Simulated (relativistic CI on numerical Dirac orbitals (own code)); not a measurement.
**What each ingredient does to the levels of Bk95+**

Base calculation: Dirac-Coulomb-Breit CI, orbitals from a KLI potential per configuration, a model potential for QED, unscaled Slater integrals.

Configurations in the expansion: 1s2, 1s 2s, 1s 2p, 1s 3s, 1s 3p, 1s 3d, 1s 4s, 1s 4p, 1s 4d, 1s 4f, 1s 5s, 1s 5p, 1s 5d, 1s 5f, 1s 5g, 1s 6s, 1s 6p, 1s 6d, 2s2. Levels of other configurations are missing.

The lowest level and the first level of each name with at least 55 % of one term (blank where a level has no safe partner in the second run):

| Level | Base (eV) | Shift (eV) |
| --- | --- | --- |
| 1s2 1S_0 | 0 | 0 |
| 1s 2s 3S_1 | 108676 | +2 |
| 1s 2p 3P°_1 | 108823 | +2 |
| 1s 2p 3P°_0 | 108964 | +2 |
| 1s 2s 1S_0 | 108974 | +2 |
| 1s 2p 3P°_2 | 114506 | +2 |
| 1s 2p 1P°_1 | 114574 | +2 |
| 1s 3s 3S_1 | 130625 | +3 |
| 1s 3p 3P°_1 | 130661 | +3 |
| 1s 3p 3P°_0 | 130696 | +3 |
| 1s 3s 1S_0 | 130704 | +3 |
| 1s 3p 3P°_2 | 132357 | +3 |
| 1s 3d 3D_2 | 132364 | +3 |
| 1s 3d 3D_1 | 132374 | +3 |
| 1s 3p 1P°_1 | 132378 | +3 |
| 1s 3d 3D_3 | 132781 | +3 |
| 1s 3d 1D_2 | 132787 | +3 |
| 1s 4s 3S_1 | 138028 | +3 |
| 1s 4p 3P°_1 | 138042 | +3 |
| 1s 4p 3P°_0 | 138056 | +3 |
| 1s 4s 1S_0 | 138060 | +3 |
| 1s 4p 3P°_2 | 138747 | +3 |

At this charge energies of transitions that change n are usually good to better than 1 %, and those within a shell (Δn = 0) to a few per cent.

Problem. One thing was changed in a second run, which moved the levels as shown. Which?
A. configuration mixing switched off
B. Breit term removed
C. QED terms removed
D. P86 correlation estimate

Solution. D. P86 correlation estimate. A correlation estimate moves all levels of a configuration together before mixing; mixed levels move by a weighted share.

LS names give the leading component of a level, which can be under half, so a name can repeat, a term be missing and a line seem to break the LS rules.

Run times: two timed runs behind this took 1.4 s of wall time each, on one thread (processor not recorded).
